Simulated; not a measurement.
Coulomb parameter of the 5f shell of the fermium ion Fm2+ in the model configuration [Rn] 5f11 7p1, as a second difference U = [E(n + 0.5) + E(n - 0.5) - 2 E(n)] / (0.5)^2 with all orbitals relaxed. "Bare": the charge of the atom changes with n. "Screened": the 7p shell takes up the change at fixed total charge, which measures U(5f,5f) + U(7p,7p) - 2 U(5f,7p). Method: Dirac Kohn-Sham, PBE, spin-unpolarised, spherical densities, point nucleus; open shells are shared between the two j in proportion to 2j + 1; computed with a radial shooting solver on a logarithmic mesh with Libxc functionals.

| case | configuration | E - E(n) (eV) |
|---|---|---|
| start | [Rn] 5f11 7p1 | 0.000 |
| bare +0.5 | [Rn] 5f11.5 7p1 | -11.766 |
| bare -0.5 | [Rn] 5f10.5 7p1 | 15.474 |
| screened +0.5 | [Rn] 5f11.5 7p0.5 | -6.614 |
| screened -0.5 | [Rn] 5f10.5 7p1.5 | 8.123 |

U(bare) = 14.832 eV, U(screened by 7p) = 6.038 eV.

Cost: 5 timed runs behind this needed 0.19 to 0.21 s of wall time each (median 0.2 s), on one thread (processor not recorded).
